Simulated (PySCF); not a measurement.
Cards and structures have been mixed up. Pair them.

Structures:
1. `C[C@H]1CC[Si]2(CCCC2)C1` (C9H18Si)
2. `BCB` (CH6B2)
3. `CCc1ccc(CC)cc1` (C10H14)
4. `CCC[Se][C@H](F)C(F)(F)F` (C5H8F4Se)

Card P (geometry PBE0-D3(BJ)/def2-SVP):
- Rotational constants A, B, C: 29.754, 9.643, 8.440 GHz
- Static isotropic polarisability (CAM-B3LYP/def2-SVPD): 42.8 au
- Strongest line among the 10 lowest singlet transitions (TDDFT CAM-B3LYP/def2-SVPD): S8 at 8.64 eV (143 nm, f = 0.214)
- Largest of the computed one-bond spin–spin couplings (means over like bonds) (B3LYP/pcJ-1): 11B–1H +139.6 (×4), 13C–1H +128.9 (×2), 13C–11B +38.6 (×2) Hz
- Isotropic shieldings of nuclei other than C and H, by class (GIAO PBE0/pcSseg-1): 16 (2 B) ppm
- Lowest triplet excitation (Tamm–Dancoff) (TDA CAM-B3LYP/def2-SVPD): 4.98 eV
- Point group: Cs

Card Q (geometry PBE0-D3(BJ)/def2-SVP):
* Rotational constants A, B, C: 3.886, 0.656, 0.610 GHz
* Static isotropic polarisability (CAM-B3LYP/def2-SVPD): 119.1 au
* 13C chemical shifts (computed TMS as zero) by class (GIAO PBE/pcSseg-1): 146.0 (2 C), 131.7 (4 C), 35.1 (2 C), 21.7 (2 C) ppm
* Vertical ionisation energy (ΔSCF CAM-B3LYP/def2-SVPD): 8.43 eV
* Lowest triplet excitation (Tamm–Dancoff) (TDA CAM-B3LYP/def2-SVPD): 4.00 eV

Card R (geometry PBE0-D3(BJ)/def2-SVP):
* Rotational constants A, B, C: 1.705, 0.591, 0.517 GHz
* Static isotropic polarisability (CAM-B3LYP/def2-SVPD): 91.6 au
* Lowest triplet excitation (Tamm–Dancoff) (TDA CAM-B3LYP/def2-SVPD): 4.51 eV
* Dipole moment (CAM-B3LYP/def2-SVPD): 3.37 D
* Lowest singlet excitation (TDDFT CAM-B3LYP/def2-SVPD): 5.03 eV (247 nm, f = 0.000)
* Vertical ionisation energy (ΔSCF CAM-B3LYP/def2-SVPD): 9.13 eV
* Point group: C1

Card S (geometry PBE0-D3(BJ)/def2-SVP):
- Rotational constants A, B, C: 2.512, 0.640, 0.617 GHz
- Point group: C1
- HOMO energy (PBE0/pcSseg-1): -7.67 eV
- Isotropic shieldings of nuclei other than C and H, by class (GIAO PBE0/pcSseg-1): 311 (1 Si) ppm

Species are written as SMILES; each is one conformer at its optimised geometry, gas phase, non-relativistic unless stated. Electronic properties by PySCF. NMR classes are plain means over equivalent atoms (diastereotopic ones count apart unless rotation or inversion swaps them), as if these changed places fast.

Problem. Which card belongs to which structure?

Solution. P = 2, Q = 3, R = 4, S = 1. What ties each card to its structure:
- 1 (card S), C9H18Si, monoisotopic mass 154.1 u, 10 heavy atoms: an asymmetric top with C = 0.617 GHz.
- 2 (card P), CH6B2, monoisotopic mass 40.1 u, 3 heavy atoms: point group Cs; an asymmetric top with C = 8.440 GHz, the highest such constant on the cards; polarisability 42.8 au for 22 electrons, the smallest shown.
- 3 (card Q), C10H14, monoisotopic mass 134.1 u, 10 heavy atoms: 10 C in 4 classes; the least shielded carbon (146.0 ppm) is a substituted aromatic carbon; an asymmetric top with C = 0.610 GHz; polarisability 119.1 au for 74 electrons, the largest shown.
- 4 (card R), C5H8F4Se, monoisotopic mass 224.0 u, 10 heavy atoms: an asymmetric top with C = 0.517 GHz, the lowest such constant on the cards; polarisability 91.6 au for 108 electrons; dipole 3.37 D.

Wall times: B3LYP/pcJ-1 indirect spin-spin coupling (9 atoms), 8.4 s; PBE0/pcSseg-1 NMR shielding (2 runs, 9 to 28 atoms), 3.7 to 75 s each; PBE/pcSseg-1 NMR shielding (24 atoms), 75 s; PBE0-D3(BJ)/def2-SVP geometry optimisation (4 runs, 9 to 28 atoms), 17 s to 8.8 min each; TDDFT CAM-B3LYP/def2-SVPD (3 runs, 9 to 24 atoms), 36 s to 5.8 min each. They ran on one thread of Arm Neoverse V1 (where recorded). The times give a sense of scale, and aren't a controlled comparison. Some hosts were shared with other jobs.
